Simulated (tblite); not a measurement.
C7H13PS.
Numbering: `[CH3:1][CH2:2][CH2:3][P@@:4]1(=[S:5])[CH:6]=[C:7]1[CH2:8][CH3:9]` (hydrogens: H10, H11, H12 on C1; H13, H14 on C2; H15, H16 on C3; H17 on C6; H18, H19 on C8; H20, H21, H22 on C9)

Structure used (GFN2-xTB), in Å, numbered top down from 1:
```xyz
22
C7H13PS angstrom
C     -2.3975    0.7383   -0.4187
C     -2.6963   -0.6523    0.1185
C     -1.4375   -1.5078    0.1357
P     -0.1651   -0.7091    1.2135
S     -0.6869   -0.1880    3.0094
C      1.4949   -1.2068    0.6974
C      1.1805    0.0104    0.2346
C      1.7600    1.1620   -0.4783
C      3.2061    0.8982   -0.8873
H     -1.6588    1.2240    0.2237
H     -1.9994    0.6872   -1.4311
H     -3.2956    1.3506   -0.4282
H     -3.4597   -1.1415   -0.4913
H     -3.0786   -0.5680    1.1392
H     -1.0087   -1.6282   -0.8607
H     -1.6431   -2.4956    0.5598
H      2.3320   -1.8732    0.7495
H      1.7033    2.0362    0.1784
H      1.1481    1.3842   -1.3586
H      3.8171    0.7066   -0.0084
H      3.2631    0.0326   -1.5437
H      3.6116    1.7597   -1.4122
```

Method: GFN2-xTB as coded in tblite; computed harmonic values from a numerical Hessian at the method's own geometry, unscaled. Errors from tens to a few hundred cm⁻¹ against measured bands are possible. One conformer, not necessarily the lowest.

Harmonic wavenumbers (cm⁻¹): 41.4, 52.3, 84.6, 107.1, 127.4, 153.2, 188.6, 212.4, 232.3, 247.9, 286.0, 336.9, 363.1, 427.0, 568.2, 655.5, 694.3, 738.9, 763.3, 798.9, 814.3, 855.6, 937.2, 952.1, 1004.1, 1008.5, 1043.6, 1053.0, 1064.0, 1092.6, 1109.6, 1177.4, 1214.2, 1222.6, 1258.6, 1315.6, 1333.3, 1407.3, 1408.5, 1413.1, 1447.1, 1473.2, 1485.8, 1493.6, 1494.5, 1499.8, 1677.5, 2933.2, 2934.1, 2955.7, 2958.8, 2964.8, 2974.8, 2978.9, 3019.4, 3037.4, 3041.1, 3044.4, 3045.1, 3114.9.

A = 1491, B = 789.7, C = 636.8 MHz; mass 160.048 u (most abundant isotopes); point group C1, symmetry number 1.

Problem. Zero-point energy?

Solution. Half the sum of the wavenumbers: 39669 cm⁻¹ = 113.42 kcal/mol.

Problem. Entropy at 200 K, 1 bar (ideal gas, RRHO, classical rotation)?

Solution. Translation 39.16, rotation 29.25, vibration 26.32: S = 94.7 cal/(mol K).

Problem. And Cp and H(200 K) − H(0)?

Solution. Cp = 33.81 cal/(mol K), of which vibrations give 25.86 (their classical limit is 60 R = 119.2); H(200 K) − H(0) = 4.40 kcal/mol without the zero-point energy, 2.81 from vibrations.

Problem. Which modes carry the vibrational entropy at 200 K?

Solution. 41.4 cm⁻¹: 4.40; 52.3 cm⁻¹: 3.94; 84.6 cm⁻¹: 3.00; 107.1 cm⁻¹: 2.55; 127.4 cm⁻¹: 2.23; 153.2 cm⁻¹: 1.89 cal/(mol K); the other 54 give 8.30 together.

Problem. How do the functions run with temperature in this model?

Solution. 
```tsv
T (K)	S (cal/(mol K))	Cp (cal/(mol K))	H − H(0) (kcal/mol)	G − H(0) (kcal/mol)	ln q(vib)
100	75.3	23.2	1.53	-6.00	2.54
300	110.4	44.5	8.31	-24.82	9.59
500	138.2	64.9	19.34	-49.74	15.97
800	173.5	85.4	42.15	-96.67	24.84
1000	193.6	94.5	60.18	-133.42	30.28
```

q(vib) and H(0) count from the zero-point level.

Hindered rotation and anharmonicity are outside this model. Other conformers, if any are populated, would add a mixing term that is left out. The structure is chiral; the term R ln 2 for an equal mix with its mirror image is left out.
